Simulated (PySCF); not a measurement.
**Structure from NMR data**

Molecular formula: C₈H₁₀FP. Simulated spectra:

1H NMR (600 MHz, computed): δ 7.71 (m, 1H), 7.70 (m, 1H), 7.61 (m, 1H), 2.91 (m, 1H), 1.56 (d, 6H).

13C{1H} NMR (computed): δ 211.9 (C), 198.6 (C), 137.6 (CH), 133.7 (CH), 125.3 (CH), 45.5 (CH), 32.8 (CH3).

PySCF 2.14 calculation with geometry from GFN2-xTB and shieldings: GIAO PBE0/pcSseg-1; non-relativistic Hamiltonian, averaged over atoms made equivalent by symmetry, fast rotation or ring inversion, no solvent model, one computed conformer.

δ = σ(ref) − σ, references computed at the same level: 1H (σ = 31.72 ppm) and 13C (σ = 186.93 ppm) against TMS.

Choose the structure that fits.
A. CC(C)c1cccc(F)p1
B. C=Cc1c(C)[pH]c(C)c1F
C. CP(C)c1ccccc1F

Answers

A. 

1. 7 carbon signals for 8 carbons: some carbons are equivalent by symmetry or fast rotation.
2. Carbon types of the structure: 2 × C, 4 × CH, 2 × CH3, which accounts for all hydrogens.
3. δC 211.9: aromatic carbon bearing fluorine; an ipso carbon deshielded by its heteroatom.
4. δC 198.6: substituted aromatic carbon.
5. δC 137.6, 133.7, 125.3: aromatic CH.
6. δH 7.71, 7.70, 7.61: hydrogen on an aromatic CH; ring-current deshielding.
7. δH 2.91: hydrogen on an sp3 CH on an aromatic ring; benzylic-type position, deshielded by the ring.

The others: CP(C)c1ccccc1F has carbons computed at 173.4, 139.7, 134.5, 133.6, 129.4, 119.9, 16.5; C=Cc1c(C)[pH]c(C)c1F would give 8 carbon signals, not 7.

Splittings by 19F and 31P in the carbon and heteronuclear signals aren't shown, as no couplings were computed. Shifts are as computed. Against solution values, carbons near 30 ppm lie about +3 ppm off and those near 130 ppm about +5 ppm. Of 1211 compounds with measured shifts, 218 miss one by over three times the rms of a fit or turn the order of signals round; such compounds aren't used in these exercises. Multiplicities follow the n + 1 count of equivalent neighbours, as no J values were calculated; m marks all less simple cases, F and P coupling included.

Time and hardware: 3 timed runs behind this (PBE0/pcSseg-1 NMR shielding; inputs of 20 atoms) took 38 s to 2.4 min of wall time each, on one thread of Arm Neoverse V1 or Arm Neoverse V2 (where recorded). Some hosts were shared, so the times are rough.
